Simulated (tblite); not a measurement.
Species: C₆H₁₈N₂Si.
Geometry (GFN2-xTB, Å), atoms numbered from 1 in this order:
```xyz
27
C6H18N2Si angstrom
C      2.353    1.085    0.496
C      1.505   -0.014   -0.151
C      2.371   -1.245   -0.431
N      0.371   -0.277    0.730
N     -0.853   -0.630    0.122
Si    -1.080   -2.070   -0.790
C     -1.829    0.447    0.155
C     -1.444    1.611   -0.760
C     -2.038    0.932    1.588
H      3.146    1.400   -0.177
H      1.733    1.944    0.736
H      2.799    0.717    1.417
H      1.095    0.357   -1.095
H      3.199   -0.981   -1.086
H      2.779   -1.634    0.500
H      1.788   -2.028   -0.910
H      0.619   -0.982    1.419
H     -0.380   -3.128   -0.054
H     -0.556   -2.025   -2.168
H     -2.521   -2.299   -0.834
H     -2.764    0.015   -0.214
H     -0.541    2.093   -0.396
H     -1.271    1.252   -1.772
H     -2.245    2.346   -0.785
H     -2.805    1.701    1.616
H     -1.108    1.338    1.976
H     -2.344    0.102    2.220
```

All values are computed: GFN2-xTB (tblite) harmonic vibrations without scaling, gas phase. The method is semi-empirical: single wavenumbers can be off by several per cent or more. Modes of hydrogen on silicon can be 10 to 20 % off. One conformer, not necessarily the lowest.

Harmonic wavenumbers (cm⁻¹): 40.2, 48.4, 96.0, 121.6, 162.2, 179.6, 199.0, 206.5, 234.4, 237.4, 247.1, 287.1, 331.1, 358.2, 408.2, 444.9, 489.7, 507.6, 564.8, 605.5, 688.4, 767.4, 786.8, 824.7, 835.7, 896.6, 915.8, 934.9, 936.6, 963.7, 966.4, 967.8, 1070.0, 1113.4, 1131.2, 1136.4, 1158.5, 1170.6, 1195.0, 1196.8, 1296.6, 1302.6, 1308.2, 1337.1, 1387.0, 1395.4, 1398.7, 1402.2, 1411.1, 1480.8, 1486.6, 1492.6, 1494.3, 1497.2, 1500.5, 1504.9, 1506.8, 2143.6, 2223.4, 2280.3, 2932.6, 2948.7, 3015.1, 3028.2, 3030.0, 3032.9, 3035.4, 3038.4, 3038.6, 3041.8, 3043.6, 3048.7, 3049.8, 3055.2, 3320.7.

A = 1484, B = 1080, C = 756.3 MHz; mass 146.124 u (most abundant isotopes); point group C1, symmetry number 1.

Task: What is the zero-point energy?

Result: Half the sum of the wavenumbers: 50968 cm⁻¹ = 609.71 kJ/mol.

Task: Entropy at 400 K, 1 bar (ideal gas, RRHO, classical rotation)?

Result: Translation 177.13, rotation 129.03, vibration 236.18: S = 542.3 J/(mol K).

Task: And Cp and H(400 K) − H(0)?

Result: Cp = 271.29 J/(mol K), of which vibrations give 238.03 (their classical limit is 75 R = 623.6); H(400 K) − H(0) = 62.32 kJ/mol without the zero-point energy, 49.02 from vibrations.

Task: How do the functions run with temperature in this model?

Result: 
```
T (K)  S (J/(mol K))  Cp (J/(mol K))  H − H(0) (kJ/mol)  G − H(0) (kJ/mol)  ln q(vib)
  100          309.9            99.5               6.30             -24.69       2.42
  200          397.8           158.5              19.32             -60.25       6.18
  300          472.7           215.0              37.97            -103.83       9.96
  500          608.4           321.5              92.02            -212.18      17.32
  800          785.3           431.1             206.24            -422.03      27.85
 1000          887.1           480.2             297.61            -589.46      34.41
```

q(vib) and H(0) count from the zero-point level.

Task: What must be added to the electronic energy to get the Gibbs energy at 400 K and 1 bar?

Result: ZPE + [H(400 K) − H(0)] − T·S = 609.71 + 62.32 − 216.94 = 455.09 kJ/mol.

Hindered rotation and anharmonicity are outside this model. Other conformers, if any are populated, would add a mixing term that is left out. The structure is chiral; the term R ln 2 for an equal mix with its mirror image is left out.
